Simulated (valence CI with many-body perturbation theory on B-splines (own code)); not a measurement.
U³⁺: key properties

Calculated by relativistic CI+MBPT: three valence electrons over a frozen Dirac-Fock core [Rn], radial functions for each j: 8 s, 8 p, 9 d, 9 f, 6 g, 3 h, 2 i, with the one-electron correlation potential Σ1, the two-electron term Σ2, the three-electron term Σ3, Breit, model QED; the open f shell's mean field enters the energy denominators; selected CI, second order for the rest, scaled by the run's own slope (own B-spline code, finite nucleus).

With an open or low-lying f shell, different configurations can be misplaced against each other by up to about 5,000 cm⁻¹. No measured spectrum was set against this ion. As an estimate, terms of the open shell hold to a few per cent of their energy, and close levels can change places. Core correlation moves these levels by up to 37000 cm⁻¹, and in measured spectra 5 to 20 % of such shifts remained as error; rates that hang on mixing are uncertain with them.

Names give the largest LS component (configuration and term), which can be under half, so a name can repeat, a term be missing and a line seem to break the LS rules; names also repeat where a configuration has a term twice.

Rates and lifetimes use the calculated energies. Strong lines usually hold to 10 to 20 %, long lifetimes can be off by a factor of two.

Task: What is the ground level?

Result: 5f3 4I°_9/2, composition 83 % 5f3 4I° + 15 % 5f3 2H°, g = 0.760.

Task: Among levels below 45320 cm⁻¹, which E1 lines absorb most strongly from the ground level?

Result: to 5f2.6d 4H_7/2 at 255.1 nm, f = 0.0576; to 5f2.6d 4I_9/2 at 315.5 nm, f = 0.0228; to 5f2.6d 2H_9/2 at 276.0 nm, f = 0.00424.

Task: How well does LS coupling describe the low levels?

Result: Among the lowest 20 levels the leading LS term, summed over configurations, holds 68 % on average. For single configurations the figures are 67 % in LS and 73 % in jj coupling. Terms mix most in the J = 3/2 level at 18040 cm⁻¹, where the leading one holds 34 %.

Task: How is the term 4I° of the ground level split?

Result: J = 9/2 at 0.0, J = 11/2 at 4679, J = 13/2 at 8793, J = 15/2 at 12437 cm⁻¹.

Task: Name the longest-lived excited levels whose lifetime is computed, and their main decay.

Result: 5f3 4G°_5/2 at 12948 cm⁻¹ lives 1.77 s, mostly by M1 to 5f3 4F°_3/2; 5f3 4F°_7/2 at 12607 cm⁻¹ lives 1.66 s, mostly by M1 to 5f3 4I°_9/2; 5f3 4F°_5/2 at 11010 cm⁻¹ lives 1.12 s, mostly by M1 to 5f3 4F°_3/2. The lifetime of 5f3 4F°_3/2 is too uncertain to give, and may be longer.

Task: Where does the other parity begin?

Result: At 5f2.6d 4K_11/2, 30614 cm⁻¹.

Task: What is the ionisation energy?

Result: 33.147 eV; NIST lists 36.7 ± 1 eV (measured).

Run time: the run behind this took 5.5 min on one thread of Intel Xeon at 2.3 GHz. The host was shared with other jobs, which can slow a run.
